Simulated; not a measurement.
Program: an electronic-structure code. Geometries: PBE0-D4/def2-TZVP. ΔE: electronic, gas phase. CBS: MP2 limit from def2 TZ/QZ plus the TZ coupled-cluster correction, frozen cores. Functionals use def2-TZVPP. Elements past krypton have def2 core potentials. For Br, I outer-core shells are correlated without core-valence functions, which leaves a few kJ/mol of doubt a bond. Scalar relativity is left out up to krypton.

`CBI` + `CC(F)Br` → `CBC` + `FC(Br)I`  (formal exchange of groups at a B–I bond)

```json
{"species": "`CBI`", "revPBE-D4 energy (Eh)": "-363.14957"}
{"species": "`CC(F)Br`", "revPBE-D4 energy (Eh)": "-2752.43229"}
{"species": "`CBC`", "revPBE-D4 energy (Eh)": "-105.29176"}
{"species": "`FC(Br)I`", "revPBE-D4 energy (Eh)": "-3010.24984"}
```

Problem. Work out ΔE.

Solution. ΔE = (-105.29176) + (-3010.24984) − (-363.14957) − (-2752.43229) = 0.04026 Eh = +105.7 kJ/mol. CCSD(T)/CBS gives +118.1 kJ/mol.

Largest T1 diagnostic among the species: 0.011.

Leaving LDA and LC-ωPBE aside and taking each functional with its dispersion term where it has one, the values, not all of them listed here, spread over 22.6 kJ/mol, from BLYP-D4 to PBE-QIDH. LDA lies +4.3 kJ/mol from PBE without D4. From BLYP to BHLYP (50 % exact exchange), in def2-TZVPP and without D4, ΔE moves by +17.7 kJ/mol.

Wall-clock times of runs on species here (5 to 10 atoms): BLYP-D4/def2-TZVPP single point (4 runs), 1.2 to 2.7 s each; PBE-D4/def2-TZVPP single point (4 runs), 1.5 to 2.9 s each; PBE0-D4/def2-TZVP relaxation (4 runs), 11 to 31 s each; PBE0-D4/def2-TZVP vibrational analysis (4 runs), 51 s to 2.1 min each. They ran on 2 threads (processor not recorded). The program was a development build.
